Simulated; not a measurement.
Consider the ligand exchange at the Si–S bond: `SS[SiH]1CO1` + `N[SiH3]` → `[SiH3]N[SiH]1CO1` + `SS`.

Gas-phase electronic energies from the program, PBE0-D4/def2-TZVP geometries. CCSD(T)/CBS is the MP2 limit (def2-TZVPP, def2-QZVPP) plus CCSD(T) − MP2 in def2-TZVPP, frozen cores. This one scheme is used for every species. Functionals use def2-TZVPP. B3LYP here is the variant with VWN-RPA as its local correlation; programs differ in this. Each species was taken in one conformer, which may not be the lowest.

```csv
level,ΔE (kJ/mol),difference from CCSD(T)/CBS
PBE-D4,-1.9,12.4
r2SCAN-D4,-9.4,4.9
B3LYP-D4,-12.5,1.8
B2PLYP,-15.7,-1.4
B3LYP,-16.5,-2.2
HF/def2-TZVPP,-30.1,-15.8
MP2/def2-TZVPP,-12.9,1.4
SCS-MP2/def2-TZVPP,-17.6,-3.3
MP2/def2-QZVPP,-12.2,2.1
MP2/CBS(def2),-10.7,3.6
CCSD(T)/CBS,-14.3,0
```

Largest T1 diagnostic among the species: 0.014.

The D4 term adds +4.0 kJ/mol with B3LYP and +2.1 kJ/mol with PBE0; it sums over pairs of atoms, weighted by their polarisabilities, and B3LYP, whose exchange is more repulsive, gets the larger term. From PBE to PBE0 (25 % exact exchange), in def2-TZVPP and without D4, ΔE moves by −5.3 kJ/mol.

CCSD(T)/CBS has its own doubt, a few kJ/mol and more with outer-core shells, so smaller differences from it don't rank the levels.

Wall times of runs on species here (4 to 12 atoms): PBE-D4/def2-TZVPP single point (4 runs), 0.65 to 3.1 s each; CCSD(T)/def2-TZVPP single point (4 runs), 2.1 s to 2.6 min each. They ran on 2 to 4 threads of Arm Neoverse V2 (where recorded). Some hosts were shared, so the times are rough. The program was a development build.
